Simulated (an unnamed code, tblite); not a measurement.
Cost and result up the ladder for Ag tetraazaporphyrin (C16H8AgN8) (33 atoms). Total charge 0; doublet. Geometry: PBE-D4/def2-SVP.

Cartesian coordinates in Å:
```
C 0.930 3.724 -1.835
C -0.221 4.084 -1.176
C -0.751 2.882 -0.530
N -1.836 2.849 0.254
C -2.253 1.782 0.947
C -3.517 1.705 1.683
C -3.616 0.434 2.197
C -2.409 -0.295 1.806
N -2.171 -1.583 2.074
C -1.126 -2.289 1.627
C -0.930 -3.724 1.835
C 0.221 -4.084 1.176
C 0.751 -2.882 0.530
N 1.836 -2.849 -0.254
C 2.252 -1.782 -0.947
C 3.517 -1.705 -1.683
C 3.617 -0.434 -2.196
C 2.409 0.295 -1.806
N 2.171 1.583 -2.074
C 1.126 2.289 -1.627
N 0.072 1.836 -0.866
N 1.616 -0.575 -1.092
N -0.072 -1.836 0.866
N -1.616 0.575 1.092
H 1.607 4.349 -2.428
H -0.681 5.075 -1.086
H -4.233 2.532 1.748
H -4.421 -0.003 2.799
H -1.607 -4.349 2.428
H 0.681 -5.075 1.086
H 4.233 -2.532 -1.747
H 4.422 0.003 -2.797
Ag 0.000 0.000 0.000
```

The unnamed code on 8 threads of AMD EPYC 7R43 on a shared host; xTB runs through tblite. Times are rough, summed over both states, and most runs start from the orbitals of an earlier one. PBE0-D4/def2-SVP serves as the yardstick here, not as an exact answer. The other state is a triplet, and no other spin of it was run.

In the def2 sets Ag takes a core potential; there is no spin–orbit coupling. The xTB rows come from tblite. Single mean-field runs in def2-SVP are fitted with def2-universal-jkfit. No other spin state of charge 0 was run.

At PBE0-D4/def2-SVP the highest occupied level of the doublet has α spin (-5.45 eV), and emptying it gives a singlet, which wasn't run; the ionisation energy to the triplet shown is then probably not the lowest one.

Raw xTB energies of ions are shifted by several eV, and xTB has no spin-polarisation term.

```json
{"level": "GFN1-xTB", "functions": "121", "wall time": "–", "vertical IE (eV)": "13.02", "difference from PBE0-D4/def2-SVP (eV)": "5.48", "remarks": "–"}
{"level": "GFN2-xTB", "functions": "113", "wall time": "–", "vertical IE (eV)": "12.56", "difference from PBE0-D4/def2-SVP (eV)": "5.02", "remarks": "–"}
{"level": "BLYP-D4/def2-SVP", "functions": "407", "wall time": "42 s", "vertical IE (eV)": "7.37", "difference from PBE0-D4/def2-SVP (eV)": "-0.17", "remarks": "lower spin may lie lower (+1 triplet)"}
{"level": "PBE-D4/def2-SVP (with forces)", "functions": "407", "wall time": "43 s", "vertical IE (eV)": "7.57", "difference from PBE0-D4/def2-SVP (eV)": "0.03", "remarks": "lower spin may lie lower (+1 triplet)"}
{"level": "PBE0-D4/def2-SVP (with forces)", "functions": "407", "wall time": "2.1 min", "vertical IE (eV)": "7.54", "difference from PBE0-D4/def2-SVP (eV)": "0.00", "remarks": "–"}
```
